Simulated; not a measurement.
`B[AsH2]` + `OC(F)Cl` → `BOC(F)Cl` + `[AsH3]`  (cleavage of the B–As bond)

Computed with an electronic-structure code on PBE0-D4/def2-TZVP structures; ΔE is electronic, products minus reactants. CCSD(T)/CBS adds triple-zeta CCSD(T) − MP2 to the extrapolated MP2 energy (def2 sets, frozen cores). Functionals use def2-TZVPP. For As outer-core shells are correlated without core-valence functions, which leaves a few kJ/mol of doubt a bond. Scalar relativity is left out up to krypton. One conformer a species, not always the lowest.

```csv
level,ΔE (kcal/mol)
PBE-D4,-22.7
r2SCAN0-D4,-23.7
B2PLYP,-25.4
r2SCAN0,-23.6
HF/def2-SVP,-27.7
CCSD(T)/def2-TZVPP,-24.8
MP2/def2-QZVPP,-24.1
SCS-MP2/def2-QZVPP,-25.2
```

Problem. What does CCSD(T)/CBS give? (Best estimate.)

Solution. The calculation gave: -24.0 kcal/mol. The listed levels differ from it by 1.3, 0.3, -1.4, 0.4, -3.7, -0.8, -0.1, -1.2 kcal/mol.

Largest T1 diagnostic among the species: 0.014.

In def2-TZVPP, CCSD(T) changes the Hartree–Fock value by +1.8 kcal/mol (the triples alone add +0.2 kcal/mol) and MP2 changes it by +2.3 kcal/mol. Leaving LDA and LC-ωPBE aside and taking each functional with its dispersion term where it has one, the values, not all of them listed here, spread over 4.4 kcal/mol, from CAM-B3LYP-D4 to revPBE-D4. LDA lies −1.7 kcal/mol from PBE without D4.

CCSD(T)/CBS has its own doubt, a few kJ/mol and more with outer-core shells, so smaller differences from it don't rank the levels.

Wall-clock times of runs on species here (4 to 8 atoms): CCSD(T)/def2-SVP single point (4 runs), 0.25 to 6 s each; LC-wPBE/def2-TZVPP single point (3 runs), 1.4 to 3.5 s each; MP2/def2-QZVPP single point (3 runs), 8 to 28 s each; CCSD(T)/def2-QZVPP single point, 2.5 min. They ran on 2 threads of Arm Neoverse V1 or Arm Neoverse V2 (where recorded). Some hosts were shared, and the program was a development build.
